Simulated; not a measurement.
Reaction (silylene formation by 1,1-elimination): `C=C[SiH2][SiH](F)F` → `C=C[SiH](F)F` + `[SiH2]`

Isolated molecules relaxed with PBE0-D4/def2-TZVP; ΔE leaves out vibrations. CBS: MP2 limit from def2 TZ/QZ plus the TZ coupled-cluster correction, frozen cores. This one scheme is used for every species. DFT in def2-TZVPP. One conformer a species, not always the lowest.

CCSD(T)/CBS gives +50.7 kcal/mol.

(1) Another level gave +47.4 kcal/mol. Which?
A. CCSD/def2-TZVPP
B. SCS-MP2/def2-TZVPP
C. MP2/def2-TZVPP
D. PBE0-D4/def2-TZVPP

Largest T1 diagnostic among the species: 0.014.

Results:

(1) A. CCSD/def2-TZVPP 47.4, SCS-MP2/def2-TZVPP 49.6, PBE0-D4 55.7, MP2/def2-TZVPP 52.4 kcal/mol.

In def2-TZVPP, CCSD(T) changes the Hartree–Fock value by +4.6 kcal/mol (the triples alone add +1.3 kcal/mol) and MP2 changes it by +8.3 kcal/mol. From PBE to PBE0 (25 % exact exchange), in def2-TZVPP and without D4, ΔE moves by +0.7 kcal/mol.

CCSD(T)/CBS has its own doubt, a few kJ/mol and more with outer-core shells, so smaller differences from it don't rank the levels.

Wall-clock times of runs on species here: PBE0-D4/def2-TZVP vibrational analysis (2 runs), 0.9 s to 3.5 min each. They ran on 2 threads (processor not recorded). Development build of the program.
